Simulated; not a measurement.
The numbers below are computed, except where a source is named.
No LXV, configuration [Kr] 4d2 (the NIST ground configuration). Level of theory: Dirac Kohn-Sham, exchange-only PBE, spin-unpolarised, spherical densities, finite nucleus; open shells fill j = l - 1/2 first; Fermi nuclear charge, rms radius 5.9 fm (estimated from 0.836 A^(1/3) + 0.57 fm) (a radial shooting solver on a logarithmic mesh with Libxc functionals).

Spin-orbit splittings of the eigenvalues, e(l+1/2) - e(l-1/2), with zeta = 2 splitting/(2l+1) and mean radii in bohr:

| shell | occ. | splitting (eV) | zeta (eV) | <r> j=l-1/2 | <r> j=l+1/2 |
|---|---|---|---|---|---|
| 2p | 6 | 6496 | 4330 | 0.03801 | 0.04967 |
| 3p | 6 | 1584 | 1056 | 0.1154 | 0.1351 |
| 3d | 10 | 303.3 | 121.3 | 0.1156 | 0.1212 |
| 4p | 6 | 537.8 | 358.6 | 0.2436 | 0.2724 |
| 4d | 2 | 104.6 | 41.86 | 0.2588 | 0.2663 |

The calculation behind this took 0.1 s of wall time on one thread (processor not recorded).
